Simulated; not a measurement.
A structure relaxed at PBE0-D4/def2-SVP, charge 0, singlet:

```
atom    x (Å)    y (Å)    z (Å)
 In1   0.4507   0.2837   1.9495
  H2   1.8538   0.8309   2.8230
  H3  -0.9551  -0.2335   2.8443
  C4   0.3623   0.1916  -0.2432
  C5  -0.8410   0.9655  -0.7691
  C6   0.3430  -1.2616  -0.7061
  H7   1.2853   0.6695  -0.6119
  H8  -0.8075   2.0354  -0.5049
  H9  -1.7924   0.5617  -0.3829
 H10  -0.8981   0.9104  -1.8730
 H11   0.2920  -1.3259  -1.8097
 H12   1.2418  -1.8201  -0.3964
 H13  -0.5348  -1.8077  -0.3198
```

**Question.** Give its formula, name or SMILES.

**Answer.** InH2(iPr) (C3H9In).

**Question.** Summarise the bond lengths by kind (pairs closer than 1.2 times the sum of covalent radii, bridged metal pairs left out).

**Answer.** 2 × C–C 1.52 to 1.53 Å; 1 × C–In 2.20 Å; 7 × C–H 1.10 to 1.11 Å; 2 × H–In 1.74 Å.

In the def2 sets In takes a core potential; there is no spin–orbit coupling.

The PBE0-D4/def2-SVP relaxation behind this (13 atoms in its input) took 9.5 s of wall time on 4 threads of Arm Neoverse V2. The host was shared, so the time is rough. The program was a development build.
